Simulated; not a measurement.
Np+, configuration [Rn] 5f4 6d1 7s1 (the NIST ground configuration). Method: scalar-relativistic Kohn-Sham, Wu-Cohen GGA, spin-polarised, spherical densities, point nucleus; open shells are filled with parallel spins first (spin-orbit coupling, left out, can overturn this in heavy ions); computed with a radial shooting solver on a logarithmic mesh with Libxc functionals.

Unscreened Slater integrals over Kohn-Sham orbitals (cm^-1). They are taken over the spin-up orbitals.

integral    value
F0(6d,6d)   69394
F2(6d,6d)   36393
F4(6d,6d)   24039
F0(6d,7s)   59930
G2(6d,7s)   23659
F0(6d,5f)   85629
F2(6d,5f)   28723
F4(6d,5f)   15523
G1(6d,5f)   18647
G3(6d,5f)   13397
G5(6d,5f)  9931.5
F0(6d,6p)   82513
F2(6d,6p)   37499
G1(6d,6p)   39454
G3(6d,6p)   24644
F0(7s,7s)   54685
F0(7s,5f)   68240
G3(7s,5f)  5066.0
F0(7s,6p)   66428
G1(7s,6p)  7008.8
F0(5f,5f)  144670
F2(5f,5f)   70661
F4(5f,5f)   45638
F6(5f,5f)   33316
F0(5f,6p)  122230
F2(5f,6p)   56054
G2(5f,6p)   40086
G4(5f,6p)   29039
F0(6p,6p)  111290
F2(6p,6p)   60731

Derived for the open shells (J is the average intra-shell exchange parameter used in DFT+U). 5f: F4/F2 = 0.646, F6/F2 = 0.471, J = (286 F2 + 195 F4 + 250 F6)/6435 = 5818 cm^-1. 6d: Racah B = F2/49 - 5 F4/441 = 470.2 cm^-1, C = 35 F4/441 = 1908 cm^-1, C/B = 4.06, F4/F2 = 0.661, J = (F2 + F4)/14 = 4317 cm^-1.

Cost: the calculation behind this took 0.54 s (wall time) on one thread (processor not recorded).
